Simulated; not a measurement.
Consider the redistribution: `NC#C[CH2][InH2]` + `O[SiH3]` → `[OH][InH2]` + `NC#CC[SiH3]`.

Isolated molecules relaxed with PBE0-D4/def2-TZVP; ΔE leaves out vibrations. CCSD(T)/CBS adds triple-zeta CCSD(T) − MP2 to the extrapolated MP2 energy (def2 sets, frozen cores). DFT in def2-TZVPP. def2 core potentials past Kr. For In outer-core shells are correlated without core-valence functions, which leaves a few kJ/mol of doubt a bond. Each species was taken in one conformer, which may not be the lowest.

`NC#C[CH2][InH2]`:

Cartesian coordinates in Å:
```
N -1.880 0.485 -1.460
C -0.954 -0.068 -0.657
C -0.283 -0.750 0.102
C 0.705 -1.235 1.017
In 1.442 0.844 0.849
H -2.457 -0.164 -1.974
H -1.571 1.260 -2.026
H 0.332 -1.481 2.009
H 1.371 -1.999 0.623
H 0.783 1.960 1.973
H 2.514 1.149 -0.456
```

`O[SiH3]`:

Cartesian coordinates in Å:
```
O 1.136 -0.591 0.051
Si -0.272 0.239 -0.159
H 1.217 -1.146 0.827
H -1.440 -0.678 -0.266
H -0.112 0.999 -1.420
H -0.530 1.177 0.968
```

`[OH][InH2]`:

Z-matrix (Å, degrees):
```
In
O 1 1.991
H 1 1.715 2 114.8
H 1 1.705 2 111.5 3 -180.0
H 2 0.959 1 113.4 3 0.0
```

`NC#CC[SiH3]`:

```xyz
12

N     2.019    1.560    1.497
C     1.255    0.613    0.920
C     0.617   -0.241    0.359
C    -0.193   -1.213   -0.343
Si   -1.609   -0.340   -1.236
H     1.545    2.428    1.698
H     2.573    1.244    2.280
H    -0.626   -1.952    0.341
H     0.390   -1.765   -1.088
H    -1.068    0.630   -2.221
H    -2.444   -1.343   -1.952
H    -2.459    0.381   -0.254
```

| species | LDA (SPW92) energy (Eh) |
| --- | --- |
| `NC#C[CH2][InH2]` | -360.92062 |
| `O[SiH3]` | -365.45630 |
| `[OH][InH2]` | -266.30453 |
| `NC#CC[SiH3]` | -460.05534 |

Problem. Work out ΔE.

Solution. ΔE = (-266.30453) + (-460.05534) − (-360.92062) − (-365.45630) = 0.01705 Eh = +44.8 kJ/mol. CCSD(T)/CBS gives +41.4 kJ/mol.

Largest T1 diagnostic among the species: 0.017.

In def2-TZVPP, CCSD(T) changes the Hartree–Fock value by +8.6 kJ/mol (the triples alone add +2.2 kJ/mol) and MP2 changes it by +15.1 kJ/mol. Leaving LDA and LC-ωPBE aside and taking each functional with its dispersion term where it has one, the values, not all of them listed here, spread over 15.8 kJ/mol, from revPBE-D4 to r2SCAN0-D4. LDA lies +13.2 kJ/mol from PBE without D4. From BLYP to BHLYP (50 % exact exchange), in def2-TZVPP and without D4, ΔE moves by +9.9 kJ/mol.

Wall times of runs on species here (5 to 12 atoms): revPBE-D4/def2-TZVPP single point (4 runs), 0.8 to 2.4 s each; PBE-D4/def2-TZVPP single point (4 runs), 1 to 3 s each; LC-wPBE/def2-TZVPP single point (3 runs), 1 to 3.1 s each; r2SCAN0-D4/def2-TZVPP single point (4 runs), 1.6 to 6 s each; CCSD(T)/def2-TZVPP single point (4 runs), 5.5 s to 4.8 min each; PBE0-D4/def2-TZVP vibrational analysis (4 runs), 22 s to 3.5 min each. They ran on 2 to 4 threads of various AMD EPYC and Arm Neoverse processors (where recorded). Some hosts were shared, and the program was a development build.
